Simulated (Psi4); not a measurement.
Here is a job for Psi4.
```
memory 2 GB

molecule {
0 2
Br   -1.63757191   -0.08958501    0.00510133
B    -0.01549352    0.82472876   -0.03127262
Br    1.63978527   -0.02823338   -0.00063381
}

set {
  basis def2-sv(p)
  reference uks
}

energy('cam-b3lyp')
print_variables()
```

Question: What dipole moment does Psi4 with CAM-B3LYP/def2-SV(P) give?

Answer: 0.54 D

Question: What is the computed total energy (CAM-B3LYP/def2-SV(P))?

Answer: -5172.7371 Eh

Question: Give the nuclear repulsion energy at the level CAM-B3LYP/def2-SV(P).

Answer: 297.2087 Eh

Question: What <S^2> does CAM-B3LYP/def2-SV(P) give?

Answer: 0.753

Question: What is the computed number of basis functions (CAM-B3LYP/def2-SV(P))?

Answer: 78

These values belong to the state on which the SCF converged, which isn't shown to be the lowest.
